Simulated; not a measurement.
The neptunium ion Np11+, 82 electrons, occupied as [Hg] 6p2 (the NIST ground configuration).

Calculated with a radial shooting solver on a logarithmic mesh with Libxc functionals: non-relativistic Kohn-Sham, PBEsol, spin-unpolarised, spherical densities, point nucleus; relativity is left out, which matters for an element this heavy.

Energy parts (hartree):
part                       energy
total                 -26300.3647
kinetic                26295.0240
electron-nucleus      -61871.1554
Hartree                 9706.7212
exchange-correlation    -430.9544

Orbitals (lengths in bohr, moments of r in powers of bohr; <r^-3> diverges for s and p1/2):
| orbital | occ. | eigenvalue (hartree) | <1/r> | <r^-3> | <r^4> | <r> |
|---|---|---|---|---|---|---|
| 1s | 2 | -3780.942 | 92.42 | - | 3.140e-07 | 0.01626 |
| 2s | 2 | -662.4359 | 21.92 | - | 0.00004906 | 0.06803 |
| 2p | 6 | -641.3775 | 21.97 | 29090 | 0.00003038 | 0.05736 |
| 3s | 2 | -172.2790 | 8.640 | - | 0.001573 | 0.1692 |
| 3p | 6 | -161.9526 | 8.606 | 6600 | 0.001363 | 0.1604 |
| 3d | 10 | -142.6432 | 8.559 | 1202 | 0.0008679 | 0.1390 |
| 4s | 2 | -48.36687 | 3.922 | - | 0.03018 | 0.3604 |
| 4p | 6 | -43.58514 | 3.847 | 1713 | 0.03096 | 0.3596 |
| 4d | 10 | -34.66347 | 3.699 | 287.0 | 0.03198 | 0.3552 |
| 4f | 14 | -22.30028 | 3.468 | 74.28 | 0.03207 | 0.3409 |
| 5s | 2 | -15.31356 | 1.849 | - | 0.4974 | 0.7336 |
| 5p | 6 | -13.42400 | 1.767 | 427.7 | 0.5879 | 0.7610 |
| 5d | 10 | -10.08689 | 1.589 | 61.85 | 0.8740 | 0.8298 |
| 5f | 0 | -6.11887 | 1.260 | 10.98 | 2.159 | 1.015 |
| 6s | 2 | -6.47873 | 0.9254 | - | 6.718 | 1.423 |
| 6p | 2 | -5.78508 | 0.8711 | 116.9 | 8.523 | 1.507 |
| 7s | 0 | -3.58808 | 0.5506 | - | 53.98 | 2.408 |

The highest occupied level is 6p at -157.42 eV. The configuration is held as typed, so some empty levels lie below it. The electron density at the nucleus is 5.806e+05 e/bohr^3. Summed over all electrons, <r^2> = 27.37 bohr^2, which gives a Langevin (diamagnetic) susceptibility term of -21.7 x 10^-6 cm^3/mol. The density falls to 0.001 e/bohr^3 at r = 2.76 bohr.

Run time: the calculation behind this needed 0.14 s (wall time) on one thread of Intel Xeon Platinum 8488C. The host was shared with other jobs, which can slow a run.
